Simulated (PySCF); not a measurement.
Labels have come off several samples. The candidates:

A. `C[Si@H]1C[C@H](F)C1`
B. SMILES O1C(CC)=CC=N1
C. SMILES C(#CCC)C(N)=O
D. `C/C([SiH3])=C/CF`
E. SMILES [C@H]1(F)[C@H](C)C[SiH2]1

Spectrum 1. ¹H NMR (400 MHz, computed): δ 6.12 (m, 1H), 5.45 (m, 2H), 4.17 (s, 3H), 2.08 (s, 3H). ¹³C{¹H} NMR (computed): δ 143.4 (CH), 134.6 (C), 89.1 (CH2), 31.2 (CH3).

Spectrum 2. ¹H NMR (400 MHz, computed): δ 5.33 (m, 1H), 4.94 (m, 1H), 1.96 (m, 2H), 1.87 (m, 2H), 0.34 (d, 3H). ¹³C{¹H} NMR (computed): δ 90.3 (CH), 25.5 (CH2), -2.8 (CH3).

Spectrum 3. ¹H NMR (400 MHz, computed): δ 4.79 (m, 1H), 4.69 (m, 1H), 4.68 (m, 1H), 2.81 (m, 1H), 1.56 (m, 1H), 1.30 (d, 3H), 0.55 (m, 1H). ¹³C{¹H} NMR (computed): δ 98.0 (CH), 43.1 (CH), 25.9 (CH3), 10.5 (CH2).

Spectrum 4. ¹H NMR (400 MHz, computed): δ 5.04 (br, 1H), 4.49 (br, 1H), 2.47 (q, 2H), 1.21 (t, 3H). ¹³C{¹H} NMR (computed): δ 154.3 (C), 95.8 (C), 80.8 (C), 16.6 (CH3), 15.2 (CH2).

Spectrum 5. ¹H NMR (400 MHz, computed): δ 8.17 (m, 1H), 6.13 (m, 1H), 2.95 (q, 2H), 1.32 (t, 3H). ¹³C{¹H} NMR (computed): δ 182.7 (C), 153.9 (CH), 106.9 (CH), 25.2 (CH2), 18.6 (CH3).

Method: structure optimised with GFN2-xTB, NMR shieldings at PBE0/pcSseg-1/GIAO, in PySCF 2.14.0 with density-fitted response routines (no solvent model, fast rotation and ring inversion assumed for equivalent nuclei, relativity neglected, one conformer).

δ = σ(ref) − σ, references computed at the same level: TMS for ¹H (31.72 ppm) and ¹³C (186.93 ppm). Splittings of carbon signals by F and P are missing where no couplings were computed. Where no couplings were computed, multiplicities follow the n + 1 count of equivalent neighbours, and m marks all less simple cases (inequivalent or close neighbours, rings, F or P nearby). Acid and N–H amide carbonyl carbons lie up to 10 ppm further downfield in solution (hydrogen bonding). Shifts are as computed. Against solution values, carbons near 30 ppm lie about +3 ppm off and those near 130 ppm about +5 ppm (rms about the fit 2.1 ppm; single classes can miss by 10 ppm). Of 1328 compounds with measured shifts, 309 miss one by over three times the rms of a fit or turn the order of signals round; such compounds aren't used in these exercises. Signals without a measured value on file couldn't be tested in this way; 1H shifts scatter by 0.2 ppm about their fit, and single ones miss by 0.5 ppm. Groups on amide-type nitrogens are kept apart (slow C–N rotation). OH and NH positions are gas-phase values without hydrogen bonding to other molecules.

Match each spectrum to its structure.

Answers

1–D, 2–A, 3–E, 4–C, 5–B.

- Spectrum 1 (D): 4 ¹³C signals; δC 143.4 is an alkene CH; δC 134.6 is a fully substituted alkene carbon.
- Spectrum 2 (A): 3 ¹³C signals; δC 90.3 is an sp3 CH bonded to F; δC -2.8 is a methyl carbon bonded to Si.
- Spectrum 3 (E): 4 ¹³C signals; δC 98.0 is an sp3 CH bonded to F and Si; δC 43.1 is an sp3 CH in a ring.
- Spectrum 4 (C): 5 ¹³C signals; δC 154.3 is an amide carbonyl carbon; δC 95.8 is an alkyne carbon.
- Spectrum 5 (B): 5 ¹³C signals; δC 153.9 is an aromatic CH next to a ring nitrogen; δC 25.2 is an sp3 CH2 on an aromatic ring.

Cost: 5 timed runs behind this (PBE0/pcSseg-1 NMR shielding; inputs of 14 to 15 atoms) needed 17 to 32 s of wall time each (median 21 s), on one thread of Arm Neoverse N1 or Arm Neoverse V1. The hosts were shared with other jobs, which can slow a run.
